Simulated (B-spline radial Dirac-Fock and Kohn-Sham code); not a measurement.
How core holes in Th⁺ decay

System: Th⁺, configuration [Rn] 6d1 7s2, inside a Watson sphere of charge -1 and radius 2.4 Å (a model of the Madelung potential; inside it an electron's potential energy is raised by 6.0 eV).

The computed values come from an atomic code on a B-spline grid: independent-particle radiative and Coulomb Auger rates from relativistic LDA hole-state orbitals, with Dirac-Fock energies.

Partial widths are in eV. Coster-Kronig decay leaves a hole in the same principal shell; its rates are the weakest part of the model, often 1.5 to 2.5 times too large and more for N holes. Holes without an open Auger channel, or with an unreliable SCF state, are not listed.

```tsv
hole	radiative	Auger	Coster-Kronig	total	fluorescence yield	lifetime (fs)
K	83.2	1.98	0	85.1	0.977	0.00773
L1	2.20	2.21	11.3	15.7	0.140	0.0419
L2	3.79	3.09	0.842	7.73	0.491	0.0852
L3	3.23	4.48	0	7.70	0.419	0.0854
M1	0.101	1.58	17.7	19.4	0.00519	0.0339
M2	0.110	1.69	12.7	14.5	0.00761	0.0454
M3	0.122	2.31	7.99	10.4	0.0117	0.0632
M4	0.153	3.12	0.221	3.50	0.0439	0.188
M5	0.143	3.33	0	3.47	0.0410	0.189
N1	0.00550	0.394	13.8	14.2	0.000387	0.0463
N2	0.00706	0.424	12.9	13.4	0.000528	0.0493
N3	0.00504	0.476	9.11	9.59	0.000525	0.0686
N4	0.00352	0.585	5.44	6.03	0.000584	0.109
N5	0.00275	0.670	5.92	6.59	0.000417	0.0999
N6	9.55e-05	0.115	0	0.115	0.000827	5.70
N7	8.73e-05	0.128	0	0.128	0.000682	5.15
```
